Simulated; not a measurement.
`OC(Cl)O[SiH3]`. Total charge 0; spin multiplicity 1. The geometry is a stationary point of PBE0-D4/def2-TZVP. It is one conformer, not always the lowest.

```xyz
10

O    -1.387   -1.034    0.053
C    -0.980    0.147    0.610
Cl   -1.530    0.283    2.322
O     0.384    0.305    0.617
Si    1.300    0.275   -0.772
H    -1.020   -1.761    0.572
H    -1.488    0.947    0.069
H     1.501   -1.114   -1.252
H     2.596    0.878   -0.391
H     0.625    1.073   -1.827
```

(1) What is the dipole moment at ωB97M-V/def2-TZVPP? (An estimate is asked.)

(2) And with PBE, r2SCAN, B3LYP? (An estimate is asked.)

(3) Give the Mulliken charges with ωB97M-V, r2SCAN, PBE in def2-TZVPP. (An estimate is asked.)

## Answers

(1) The calculation gave: 1.68 D, with components (0.94, -0.53, -1.30) D in this frame, pointing from negative to positive charge.

(2) The calculation gave: PBE 1.66 D, r2SCAN 1.75 D, B3LYP 1.71 D.

(3) The calculation gave: 
| atom | ωB97M-V | r2SCAN | PBE |
| --- | --- | --- | --- |
| O1 | -0.28 | -0.31 | -0.25 |
| C2 | 0.17 | 0.31 | 0.18 |
| Cl3 | -0.12 | -0.17 | -0.15 |
| O4 | -0.34 | -0.35 | -0.27 |
| Si5 | 0.30 | 0.43 | 0.34 |
| H6 | 0.19 | 0.21 | 0.20 |
| H7 | 0.14 | 0.08 | 0.11 |
| H8 | -0.03 | -0.07 | -0.06 |
| H9 | -0.01 | -0.06 | -0.04 |
| H10 | -0.03 | -0.07 | -0.06 |

B3LYP here is the variant with VWN-RPA as its local correlation; programs differ in this.

Computed with an electronic-structure code.

Wall times of runs on this molecule (10 atoms): PBE0-D4/def2-TZVPP single point, 3 s; B97M-V/def2-TZVPP single point, 9.5 s; wB97M-V/def2-TZVPP single point, 11 s; PBE0-D4/def2-TZVP relaxation, 63 s; PBE0-D4/def2-TZVP vibrational analysis, 2.3 min. They ran on 4 threads of Arm Neoverse V1. The hosts were shared, and the program was a development build.
